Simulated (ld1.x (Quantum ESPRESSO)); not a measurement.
Pseudopotential generation for Zn (Z = 30): RRKJ, BP86, scalar-relativistic.

```
Element                 : Zn
Generator               : ld1.x (Quantum ESPRESSO) 7.5
Type                    : norm-conserving RRKJ (Kleinman–Bylander form)
Functional              : BP86
Relativity              : scalar-relativistic
Frozen core             : [Ar]
Valence charge          : 12
Reference configuration : 3d10 4s1.75 4p0.25
Partial waves           : 4s (bound): rc 1.80 bohr; 4p (bound): rc 2.30 bohr; 3d (bound): rc 1.50 bohr
Local potential         : all-electron potential smoothed inside 2.25 bohr (lloc = -1)
Core correction         : a·sin(br)/r model core inside 1.05 bohr
```

All-electron outer shells of the reference configuration (BP86, scalar-relativistic, ld1.x):

| shell | level (eV) | outermost node (bohr) | outermost maximum (bohr) |
| --- | --- | --- | --- |
| 3s | -129.94 | 0.28 | 0.59 |
| 3p | -84.12 | 0.25 | 0.59 |
| 3d | -10.88 | – | 0.57 |
| 4s | -6.56 | 0.85 | 2.09 |
| 4p | -1.51 | 0.92 | 3.00 |

Task: Is a potential produced?

Result: No. ld1.x (Quantum ESPRESSO) 7.5 stopped with "compute_phi: phi has nodes before r_c": the RRKJ expansion in Bessel functions gave a pseudo-wave with a node inside its radius. Before that it printed "This function has    1 nodes for 0 < r <    1.820".

Time and hardware: the run behind this lasted 0.09 s of wall time on one thread (processor not recorded).
